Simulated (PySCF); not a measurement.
C3H2F2O, SMILES FC1=C(F)OC1. Heavy atoms are numbered as in [F:1][C:2]1=[C:3]([F:4])[O:5][CH2:6]1. Hydrogens are named by the atom that carries them.

Geometry optimised at B3LYP-D3(BJ)/def2-SVP.

The numbers are results of PySCF with PBE/def2-TZVP, not measurements.

Atomic charges (e), one atom of each kind:

```tsv
atom	meta-Löwdin	IAO
F1	-0.22	-0.22
C2	0.11	0.11
C3	0.38	0.40
F4	-0.19	-0.20
O5	-0.34	-0.35
C6 (CH2)	-0.02	-0.07
H on C6	0.14	0.17
```

Computed Mayer and Wiberg (Löwdin basis) orders of the bonds:
```csv
bond,Mayer,Wiberg
F1–C2,1.11,1.82
C2–C3,1.69,1.81
C3–F4,1.16,1.89
C3–O5,1.09,1.53
C2–C6,1.07,1.18
O5–C6,0.97,1.27
```
